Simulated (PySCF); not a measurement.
N₂O, triplet (typed; the unrestricted solution is spin-contaminated), at a GFN2-xTB geometry (a higher spin typed on purpose: for a closed-shell molecule this is an excited state). Base run: HF/pcseg-1 in PySCF.

PySCF was given this input:
```python
from pyscf import gto, scf

mol = gto.M(
    atom='''
N    -1.112080    0.187701   -0.087967
N    -0.066697   -0.372410    0.096626
O     1.031429    0.161620   -0.007577
''',
    basis='pcseg-1',
    charge=0,
    spin=2,
    verbose=3,
)

mf = scf.UHF(mol)
mf.kernel()
mf.analyze()
```

Variants of this job, named by their change:

| change | ΔE vs base (mEh) | fitting functions | dipole (D) |
|---|---|---|---|
| base | 0.000 | - | 0.45 |
| auxbasis = even-tempered beta=2.0 | -0.028 | 362 | 0.45 |
| auxbasis = cc-pvtz-jkfit | 0.095 | 237 | 0.45 |
| auxbasis = even-tempered beta=1.6 | 0.019 | 534 | 0.45 |
| auxbasis = def2-tzvp-ri | 0.110 | 228 | 0.45 |
| auxbasis = even-tempered beta=3.0 | -0.105 | 255 | 0.45 |
| only_dfj = on; auxbasis = def2-universal-jfit | -0.192 | 147 | 0.45 |
| auxbasis = default (with mf = mf.density_fit()) | -0.028 | 362 | 0.45 |
| auxbasis = autoaux | 0.327 | 333 | 0.45 |
| exchange = seminumerical (SGX) (with mf = sgx.sgx_fit(mf, auxbasis='def2-universal-jfit'); with mf.with_df.dfj = True) | -0.200 | 147 | 0.45 |

A fitting set is made for a task (jfit for Coulomb, jkfit for Coulomb and exchange, ri for correlation) and for a family of orbital bases.

Open shells are given as the SCF converged; they aren't shown to be the lowest states, and a large step between rows can be another state.
